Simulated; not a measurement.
Species: the cadmium ion Cd5+. Configuration: [Ar] 3d10 4s2 4p5 4d8 (not the ground configuration). All-electron calculation, non-relativistic Kohn-Sham, PBE, spin-polarised, spherical densities, point nucleus; open shells are filled with parallel spins first (spin-orbit coupling, left out, can overturn this in heavy ions); relativity is left out, which matters for an element this heavy. Program: a radial shooting solver on a logarithmic mesh with Libxc functionals.

Normalised radial functions P(r) = r R(r), r in bohr:

```
   r/bohr * 3d down, o 4s down, + 4p down (the largest magnitude, 1.76, reaches the edge; | marks zero, & curves that meet)
 0.001351                             &o
 0.001547                             &o
 0.001759                             &o
 0.001999                             &o
 0.002272                             &o
 0.002603                             &o
 0.002958                             & o
 0.003362                             & o
 0.003821                             & o
 0.004343                             & o
 0.004976                             & o
 0.005656                             &  o
 0.006428                             &  o
 0.007306                             &  o
  0.00837                             &  o
 0.009513                             *+  o
  0.01081                             *+  o
  0.01229                             *+  o
  0.01397                             *+  o
    0.016                             *+  o
  0.01819                             * + o
  0.02067                             * + o
  0.02349                             *  +o
  0.02691                             |* &
  0.03059                             |*o +
  0.03477                             |&  +
  0.03951                             o *  +
  0.04491                            o| *  +
  0.05145                           o |  *  +
  0.05848                         o   |   * +
  0.06646                        o    |    * +
  0.07554                       o     |     +*
  0.08654                      o      |     +  *
  0.09836                      o      |    +     *
   0.1118                       o     |   +        *
   0.1271                        o    | +             *
   0.1444                           o+|                  *
   0.1654                         +   |o                   *
    0.188                       +     |   o                   *
   0.2137                     +       |      o                  *
   0.2429                   +         |         o                *
   0.2783                   +         |          o               *
   0.3163                    +        |         o               *
   0.3595                       +     |      o                *
   0.4086                           + |  o                 *
   0.4643                           o | +               *
    0.532                     o       |       +     *
   0.6046               o             |         * +
   0.6872            o                |      *        +
    0.781          o                  |    *            +
   0.8948          o                  |  *              +
    1.017            o                |*               +
    1.156                o            |*            +
    1.314                   o         *          +
    1.493                      o      *       +
    1.711                         o   *    +
    1.944                           o *  +
     2.21                            o* +
    2.511                             &+
    2.877                             &
     3.27                             &
    3.717                             &
```

3d down: eigenvalue -476.67 eV, 0 radial nodes, <r> = 0.334 bohr, 90 % of the charge inside 0.527 bohr. 4s down: eigenvalue -169.83 eV, 3 radial nodes at r = 0.0408, 0.160, 0.440 bohr, <r> = 0.892 bohr, 90 % of the charge inside 1.29 bohr. 4p down: eigenvalue -136.23 eV, 2 radial nodes at r = 0.139, 0.436 bohr, <r> = 0.943 bohr, 90 % of the charge inside 1.38 bohr.

The calculation behind this took 0.22 s of wall time on one thread (processor not recorded).
